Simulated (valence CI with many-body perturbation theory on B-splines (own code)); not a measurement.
## Questions on Og84+

Calculated by configuration interaction combined with many-body perturbation theory (CI+MBPT): six valence electrons over a frozen Dirac-Fock core [Ar] 3d10, a basis of 9 s, 9 p, 8 d, 6 f, 3 g, 1 h functions for each j, with the one-electron correlation potential Σ1 (screened to all orders), the two-electron term Σ2, the three-electron term Σ3, Breit, model QED; selected single and double excitations, second order for the rest, scaled by the run's own slope (own B-spline code, finite nucleus).

The last digits are not significant, and no measured levels were compared; by estimate large intervals hold to a few tenths of a per cent, small ones and those within an open d or f shell to about a per cent. Among the levels kept, up to 700 cm⁻¹ of a level comes from second order outside the variational space, and about a tenth of that is noise between levels of different J, which matters for small intervals. The start configuration was taken from a lighter ion of the sequence.

Levels are named by their leading jj configuration (3d3/2^4 stands for four electrons in 3d with j = 3/2), which in mixed levels can hold well under half, so a name can repeat and another be missing.

Rates and lifetimes use the calculated energies. Strong lines usually hold to 10 to 20 %, long lifetimes can be off by a factor of two.

Q: What is the ground level?

A: (4s^2 4p1/2^2 4p3/2^2) J=2, composition 67 % 4s²4p⁴ ³P + 33 % 4s²4p⁴ ¹D, g = 1.320.

Q: Where does the other parity begin?

A: At (4s^2 4p1/2^2 4p3/2 4d3/2) J=2, 2611.8 × 10³ cm⁻¹.

Q: Name the longest-lived excited levels whose lifetime is computed, and their main decay.

A: (4s^2 4p1/2^2 4p3/2 4d3/2) J=0 at 2661.0 × 10³ cm⁻¹ lives 1.07 s, mostly by M2 to (4s^2 4p1/2^2 4p3/2^2) J=2; (4s^2 4p1/2^2 4p3/2^2) J=0 at 138.52 × 10³ cm⁻¹ lives 72.5 ms, mostly by E2 to (4s^2 4p1/2^2 4p3/2^2) J=2; (4s^2 4p1/2^2 4p3/2 4d5/2) J=4 at 4387.0 × 10³ cm⁻¹ lives 18.1 ns, mostly by M1 to (4s^2 4p1/2^2 4p3/2 4d3/2) J=3.

Q: How well does LS coupling describe the low levels?

A: Among the lowest 20 levels the leading LS term, summed over configurations, holds 42 % on average. For single configurations the figures are 41 % in LS and 94 % in jj coupling. Terms mix most in the J = 2 level at 7165.7 × 10³ cm⁻¹, where the leading one holds 23 %.

Q: Among levels below 11042 × 10³ cm⁻¹, which E1 lines absorb most strongly from the ground level?

A: to (4s^2 4p1/2^2 4p3/2 4d5/2) J=3 at 2.165 nm, f = 0.522; to (4s^2 4p1/2^2 4p3/2 4d5/2) J=2 at 2.237 nm, f = 0.150; to (4s^2 4p1/2^2 4p3/2 4d3/2) J=2 at 3.829 nm, f = 0.0139.

Run time: the calculation behind this took 11 min (wall time) on one thread of Intel Xeon at 2.3 GHz. The host was shared with other jobs.
